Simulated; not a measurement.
Born–Oppenheimer molecular dynamics of CH₉FOSi₃ (15 atoms, charge 0, multiplicity 1). It starts from a relaxed structure.

These are results of RKS PBE0-D4/6-31G, not measurements.

```json
{
 "ensemble": "NVT, Langevin thermostat",
 "time step": "1 fs",
 "steps asked": "71",
 "set temperature": "700 K",
 "friction": "0.001 /fs",
 "seed": "413111"
}
```

Frames 5 fs apart, positions in Å, forces in eV/Å.

Velocities at 10.0 fs (Å/ps):

```
F -4.68 -6.30 3.76
C -0.12 -3.15 -4.33
Si 4.81 -4.02 -1.45
Si -7.67 6.97 1.79
O 4.68 0.72 0.26
Si 3.34 3.47 -0.87
H 43.25 -19.93 9.46
H 14.64 21.72 2.54
H 5.98 -4.47 2.76
H -31.04 0.43 7.70
H -5.02 8.64 -15.12
H -15.33 -11.91 11.72
H 4.52 3.44 -2.88
H 5.63 -3.38 1.24
H -10.05 -0.75 -5.62
```

```xyz
15
Properties=species:S:1:pos:R:3:forces:R:3 time_fs=10.0 energy_less_start_eV=0.622 T=329
F -2.055 -0.638 0.658 -0.06 0.72 2.08
C -1.555 -1.050 -0.565 -0.96 -1.26 -2.79
Si 0.335 -0.695 -0.788 -0.18 1.22 0.22
Si 1.261 -1.402 1.181 -0.81 -1.82 0.20
O 0.503 1.032 -0.903 -0.14 0.35 0.02
Si 0.102 2.590 -0.211 1.01 -0.73 -0.18
H -2.240 -0.543 -1.313 1.05 -0.55 0.29
H -1.749 -2.157 -0.640 0.24 0.79 -0.09
H 1.026 -1.467 -1.890 -0.40 0.32 -0.29
H 0.556 -2.855 1.373 0.73 1.37 0.07
H 0.818 -0.428 2.199 0.08 0.08 0.54
H 2.729 -1.620 1.093 0.26 0.06 0.15
H 0.567 2.657 1.228 -0.49 -0.29 0.06
H -1.318 2.916 -0.494 -0.37 -0.05 0.19
H 0.922 3.729 -0.756 0.05 -0.22 -0.47
15
Properties=species:S:1:pos:R:3:forces:R:3 time_fs=15.0 energy_less_start_eV=0.419 T=453
F -2.079 -0.665 0.687 0.46 0.23 -0.42
C -1.548 -1.072 -0.596 0.90 0.21 0.07
Si 0.359 -0.710 -0.793 -0.43 1.88 0.33
Si 1.220 -1.373 1.192 -0.08 -0.88 0.63
O 0.527 1.038 -0.902 -0.18 -0.04 -0.03
Si 0.121 2.602 -0.215 0.21 -1.01 -0.42
H -2.068 -0.580 -1.397 -0.71 0.39 -0.27
H -1.683 -2.127 -0.654 -0.35 -1.08 -0.17
H 1.018 -1.470 -1.913 -0.29 0.26 -0.31
H 0.487 -2.694 1.419 0.21 0.25 0.19
H 0.800 -0.365 2.206 0.14 0.00 0.27
H 2.682 -1.683 1.172 0.14 0.13 0.12
H 0.538 2.650 1.227 -0.24 -0.13 0.13
H -1.338 2.903 -0.458 0.04 -0.12 0.20
H 0.887 3.719 -0.847 0.18 -0.08 -0.32
15
Properties=species:S:1:pos:R:3:forces:R:3 time_fs=20.0 energy_less_start_eV=0.636 T=381
F -2.101 -0.689 0.711 1.01 -0.29 -2.07
C -1.524 -1.097 -0.632 -0.71 -0.35 -0.58
Si 0.382 -0.709 -0.795 -0.63 2.05 -0.06
Si 1.181 -1.351 1.210 1.38 0.89 1.25
O 0.550 1.045 -0.904 -0.19 -0.47 -0.06
Si 0.145 2.606 -0.223 -0.17 -0.79 -0.65
H -2.029 -0.537 -1.518 0.20 -0.96 1.84
H -1.664 -2.229 -0.705 -0.18 1.49 0.00
H 0.941 -1.434 -2.004 -0.19 0.28 0.05
H 0.441 -2.523 1.536 -0.82 -1.45 0.44
H 0.827 -0.307 2.277 0.24 -0.30 -0.43
H 2.653 -1.732 1.291 -0.26 0.23 -0.05
H 0.460 2.593 1.251 0.11 0.13 -0.09
H -1.347 2.882 -0.385 0.30 -0.09 0.04
H 0.887 3.681 -1.017 -0.08 -0.38 0.36
15
Properties=species:S:1:pos:R:3:forces:R:3 time_fs=25.0 energy_less_start_eV=0.681 T=346
F -2.110 -0.716 0.711 1.31 -0.57 -2.21
C -1.503 -1.125 -0.667 0.73 1.33 2.88
Si 0.394 -0.690 -0.796 -1.02 1.51 -0.37
Si 1.148 -1.323 1.240 -0.42 -2.17 1.48
O 0.573 1.041 -0.905 -0.17 -0.29 0.02
Si 0.169 2.602 -0.234 -0.17 -1.40 -0.29
H -2.035 -0.592 -1.386 -1.29 1.11 -1.25
H -1.672 -2.153 -0.771 -0.37 -1.79 0.01
H 0.844 -1.340 -2.091 0.10 0.13 0.26
H 0.281 -2.600 1.725 0.79 1.10 -0.57
H 0.890 -0.312 2.277 -0.15 0.55 0.20
H 2.568 -1.737 1.399 0.35 -0.03 -0.16
H 0.399 2.562 1.250 0.45 0.25 -0.02
H -1.299 2.834 -0.314 -0.34 0.11 -0.24
H 0.882 3.587 -1.101 0.19 0.17 0.26
15
Properties=species:S:1:pos:R:3:forces:R:3 time_fs=30.0 energy_less_start_eV=0.610 T=384
F -2.100 -0.747 0.684 1.27 -0.57 -1.33
C -1.481 -1.138 -0.658 -3.02 0.38 -0.47
Si 0.398 -0.660 -0.799 -1.19 0.78 0.09
Si 1.114 -1.313 1.281 0.19 -1.15 1.17
O 0.598 1.036 -0.908 -0.16 0.21 0.11
Si 0.191 2.586 -0.246 -0.75 -1.22 0.02
H -2.192 -0.529 -1.385 1.64 -1.28 1.10
H -1.711 -2.263 -0.814 0.49 1.70 0.33
H 0.767 -1.217 -2.125 0.39 -0.29 -0.12
H 0.267 -2.489 1.810 0.31 0.41 -0.38
H 0.918 -0.228 2.282 -0.15 0.34 -0.05
H 2.546 -1.727 1.458 0.12 -0.03 -0.22
H 0.439 2.594 1.235 0.45 0.18 0.00
H -1.309 2.801 -0.292 0.14 0.06 -0.28
H 0.912 3.536 -1.109 0.27 0.48 0.01
15
Properties=species:S:1:pos:R:3:forces:R:3 time_fs=35.0 energy_less_start_eV=0.581 T=370
F -2.074 -0.782 0.639 0.58 -0.12 0.53
C -1.499 -1.140 -0.646 1.53 0.99 1.87
Si 0.391 -0.625 -0.803 -1.06 -0.76 0.13
Si 1.084 -1.310 1.330 1.94 1.82 0.02
O 0.623 1.034 -0.911 -0.18 0.90 0.13
Si 0.203 2.565 -0.255 0.27 0.11 -0.17
H -2.118 -0.621 -1.264 -1.63 1.67 -2.59
H -1.676 -2.156 -0.795 0.00 -2.14 -0.21
H 0.776 -1.144 -2.166 0.27 -0.26 0.26
H 0.284 -2.337 1.851 -1.23 -1.63 0.65
H 0.915 -0.086 2.259 0.00 -0.45 -0.49
H 2.551 -1.715 1.475 -0.34 0.06 -0.14
H 0.575 2.663 1.214 0.03 -0.03 -0.24
H -1.290 2.781 -0.352 0.14 0.03 -0.09
H 0.990 3.571 -1.091 -0.32 -0.19 0.33
15
Properties=species:S:1:pos:R:3:forces:R:3 time_fs=40.0 energy_less_start_eV=0.637 T=319
F -2.042 -0.817 0.604 -0.54 0.58 2.03
C -1.511 -1.123 -0.625 -0.64 -0.43 -4.16
Si 0.374 -0.602 -0.805 -0.46 -1.47 0.10
Si 1.069 -1.298 1.380 -0.55 -0.85 0.08
O 0.646 1.046 -0.909 -0.08 0.27 -0.10
Si 0.214 2.544 -0.266 0.65 0.92 0.07
H -2.174 -0.549 -1.449 1.32 -1.41 1.59
H -1.613 -2.263 -0.787 0.16 1.65 0.01
H 0.853 -1.143 -2.164 -0.07 -0.08 0.67
H 0.126 -2.436 2.000 0.88 0.98 -0.62
H 0.905 -0.033 2.159 -0.07 0.07 0.21
H 2.511 -1.693 1.462 0.08 -0.13 0.06
H 0.721 2.709 1.148 -0.36 -0.20 0.08
H -1.250 2.779 -0.447 -0.17 0.03 0.16
H 1.011 3.572 -1.014 -0.15 0.06 -0.18
15
Properties=species:S:1:pos:R:3:forces:R:3 time_fs=45.0 energy_less_start_eV=0.679 T=337
F -2.013 -0.843 0.594 -0.87 0.87 1.56
C -1.523 -1.103 -0.671 3.29 -0.67 0.64
Si 0.353 -0.595 -0.805 -0.10 -0.67 1.51
Si 1.049 -1.292 1.430 -0.60 -0.12 -0.70
O 0.671 1.064 -0.910 0.00 -1.04 -0.53
Si 0.229 2.533 -0.278 0.13 1.56 0.35
H -2.040 -0.681 -1.430 -2.43 1.64 -2.27
H -1.523 -2.152 -0.778 -0.06 -1.63 -0.44
H 0.921 -1.180 -2.027 0.23 -0.39 -0.45
H 0.117 -2.366 2.053 0.58 0.54 -0.35
H 0.886 0.029 2.116 0.03 -0.03 0.33
H 2.485 -1.697 1.433 0.17 -0.13 0.19
H 0.800 2.704 1.102 -0.52 -0.20 0.33
H -1.250 2.775 -0.501 0.15 -0.04 0.34
H 1.005 3.583 -0.976 0.03 0.30 -0.50
15
Properties=species:S:1:pos:R:3:forces:R:3 time_fs=50.0 energy_less_start_eV=0.655 T=362
F -1.992 -0.855 0.603 -0.25 0.33 -0.51
C -1.495 -1.092 -0.735 -1.35 -0.93 -1.90
Si 0.329 -0.594 -0.793 1.23 -0.43 1.06
Si 1.025 -1.282 1.474 1.39 2.38 -1.86
O 0.701 1.065 -0.920 -0.15 -1.24 -0.59
Si 0.247 2.541 -0.290 0.59 1.75 0.23
H -2.196 -0.654 -1.594 1.21 -0.78 2.18
H -1.461 -2.228 -0.852 -0.30 1.25 -0.05
H 1.017 -1.293 -1.938 -0.18 0.05 -0.02
H 0.182 -2.228 2.060 -1.29 -1.59 0.94
H 0.869 0.084 2.151 0.17 -0.52 0.07
H 2.483 -1.718 1.452 -0.31 0.08 0.16
H 0.765 2.653 1.126 -0.41 -0.05 0.04
H -1.224 2.779 -0.479 -0.08 -0.03 0.21
H 1.012 3.629 -1.036 -0.28 -0.27 0.03
15
Properties=species:S:1:pos:R:3:forces:R:3 time_fs=55.0 energy_less_start_eV=0.536 T=429
F -1.972 -0.863 0.605 0.27 -0.13 -1.45
C -1.485 -1.093 -0.820 0.54 -0.97 3.08
Si 0.315 -0.595 -0.772 1.88 -0.56 0.47
Si 1.010 -1.257 1.505 -1.14 -0.72 -0.51
O 0.733 1.052 -0.937 -0.38 -0.30 -0.27
Si 0.270 2.564 -0.300 0.18 0.37 0.22
H -2.215 -0.707 -1.431 -1.60 1.34 -1.63
H -1.456 -2.168 -0.955 -0.17 -0.52 0.03
H 1.073 -1.382 -1.865 -0.40 0.41 0.31
H 0.061 -2.331 2.205 0.85 0.85 -0.65
H 0.875 0.040 2.215 0.07 0.20 0.36
H 2.434 -1.733 1.516 0.04 0.00 0.06
H 0.651 2.591 1.159 0.02 0.14 -0.07
H -1.208 2.791 -0.396 -0.17 -0.06 -0.06
H 0.969 3.629 -1.097 0.02 -0.06 0.11
15
Properties=species:S:1:pos:R:3:forces:R:3 time_fs=60.0 energy_less_start_eV=0.687 T=358
F -1.952 -0.875 0.591 0.27 -0.44 -1.51
C -1.488 -1.103 -0.867 -2.93 0.47 0.97
Si 0.315 -0.600 -0.744 1.16 0.26 1.01
Si 0.992 -1.232 1.531 -1.16 -0.47 -0.13
O 0.762 1.040 -0.957 -0.53 0.56 0.06
Si 0.297 2.591 -0.305 -0.79 -0.99 0.29
H -2.366 -0.592 -1.448 2.11 -0.84 0.66
H -1.486 -2.203 -1.064 -0.33 0.59 0.23
H 1.045 -1.384 -1.750 0.31 -0.24 -0.59
H 0.073 -2.301 2.227 0.61 0.65 -0.58
H 0.883 0.022 2.347 0.06 0.04 0.06
H 2.394 -1.743 1.580 0.24 -0.01 -0.06
H 0.532 2.553 1.186 0.45 0.27 -0.14
H -1.217 2.782 -0.325 0.24 -0.07 -0.32
H 0.932 3.640 -1.135 0.30 0.20 0.04
15
Properties=species:S:1:pos:R:3:forces:R:3 time_fs=65.0 energy_less_start_eV=0.674 T=386
F -1.928 -0.894 0.558 -0.36 -0.33 -0.97
C -1.533 -1.102 -0.887 1.04 -0.85 2.37
Si 0.323 -0.607 -0.707 0.76 -0.12 0.05
Si 0.967 -1.208 1.552 1.55 1.97 -0.92
O 0.784 1.032 -0.977 -0.61 0.93 0.31
Si 0.322 2.609 -0.310 -0.47 -1.33 0.01
H -2.241 -0.560 -1.444 -0.72 0.84 -1.00
H -1.575 -2.189 -1.116 -0.18 0.54 0.22
H 1.056 -1.418 -1.741 0.10 0.06 -0.06
H 0.168 -2.171 2.145 -1.63 -1.88 0.96
H 0.907 0.010 2.482 0.02 -0.26 -0.42
H 2.386 -1.761 1.636 -0.19 0.23 -0.20
H 0.506 2.576 1.188 0.61 0.24 -0.14
H -1.178 2.749 -0.313 -0.10 0.05 -0.43
H 0.942 3.689 -1.143 0.18 -0.08 0.22
```

Of the whole run (71 fs, mean temperature of the second half 388 K): The mean temperature of the second half is 45 % below the set value. A run of 0.071 ps of so small a system gives no equilibrium averages. Limits of this set-up: no polarisation functions.

The run took 9.1 min on 1 thread of Arm Neoverse V1, on a shared host, peak memory 0.21 GiB.
